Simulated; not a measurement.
Reaction (ligand exchange at a B–O bond): `O[B-]1(Cl)OC=CC=[O+]1` + NH₃ → `NB(O)Cl` + `O=C/C=C\O`

Program: an electronic-structure code. Geometries: PBE0-D4/def2-TZVP. ΔE: electronic, gas phase. CCSD(T)/CBS is the MP2 limit (def2-TZVPP, def2-QZVPP) plus CCSD(T) − MP2 in def2-TZVPP, frozen cores. This one scheme is used for every species. Functionals use def2-TZVPP. B3LYP here is the variant with VWN-RPA as its local correlation; programs differ in this. HSE06 is defined as in plane-wave codes. One conformer a species, not always the lowest.

```
             level  ΔE (kcal/mol)  difference from CCSD(T)/CBS
       LDA (SPW92)            2.2                         -1.1
            PBE-D4            0.4                         -2.9
         revPBE-D4            1.3                         -2.0
           BLYP-D4            0.2                         -3.1
         r2SCAN-D4            2.6                         -0.7
            B97M-V            4.1                          0.8
           PBE0-D4            2.3                         -1.0
          B3LYP-D4            1.6                         -1.7
        r2SCANh-D4            3.0                         -0.3
        r2SCAN0-D4            3.7                          0.4
          HSE06-D4            2.2                         -1.1
           ωB97X-V            3.2                         -0.1
           ωB97M-V            3.2                         -0.1
            B2PLYP            0.7                         -2.6
          PBE-QIDH            3.2                         -0.1
               PBE           -1.6                         -4.9
            revPBE           -3.2                         -6.5
              BLYP           -3.7                         -7.0
            r2SCAN            2.0                         -1.3
              PBE0            0.6                         -2.7
             B3LYP           -1.5                         -4.8
           r2SCANh            2.4                         -0.9
           r2SCAN0            3.0                         -0.3
             HSE06            0.6                         -2.7
             BHLYP            1.2                         -2.1
         CAM-B3LYP            0.3                         -3.0
           LC-ωPBE            1.2                         -2.1
RPA@PBE/def2-TZVPP            3.6                          0.3
       HF/def2-SVP            1.3                         -2.0
      MP2/def2-SVP            0.7                         -2.6
     CCSD/def2-SVP            0.7                         -2.6
  CCSD(T)/def2-SVP            1.0                         -2.3
     HF/def2-TZVPP            2.1                         -1.2
    MP2/def2-TZVPP            3.2                         -0.1
   CCSD/def2-TZVPP            3.1                         -0.2
CCSD(T)/def2-TZVPP            3.4                          0.1
     HF/def2-QZVPP            2.0                         -1.3
    MP2/def2-QZVPP            3.1                         -0.2
     MP2/CBS(def2)            3.1                         -0.2
    CCSD/CBS(def2)            2.9                         -0.4
       CCSD(T)/CBS            3.3                            0
```

Largest T1 diagnostic among the species: 0.018.

From PBE to PBE0 (25 % exact exchange), in def2-TZVPP and without D4, ΔE moves by +2.1 kcal/mol. At CCSD(T), def2-SVP lies −2.3 kcal/mol from the extrapolated value and def2-TZVPP +0.1 kcal/mol. The D4 term adds +3.1 kcal/mol with B3LYP and +1.7 kcal/mol with PBE0; it sums over pairs of atoms, weighted by their polarisabilities, and B3LYP, whose exchange is more repulsive, gets the larger term.

CCSD(T)/CBS has its own doubt, a few kJ/mol and more with outer-core shells, so smaller differences from it don't rank the levels.

Wall times of runs on species here (4 to 12 atoms): LC-wPBE/def2-TZVPP single point (2 runs), 0.75 to 2.2 s each on 2 to 8 threads; PBE0-D4/def2-TZVPP single point (4 runs), 0.46 to 2.7 s each on 2 to 8 threads; r2SCAN-D4/def2-TZVPP single point (4 runs), 1.4 to 3.5 s each on 2 to 8 threads; wB97X-V/def2-TZVPP single point (4 runs), 1.9 to 5.5 s each on 2 to 8 threads; CCSD(T)/def2-QZVPP single point, 10 s on 2 threads; PBE0-D4/def2-TZVP vibrational analysis (4 runs), 7.5 s to 2.8 min each on 2 to 8 threads. They ran on AMD EPYC 7B13 or AMD EPYC 7R13 (where recorded). Some hosts were shared, so the times are rough. The program was a development build.
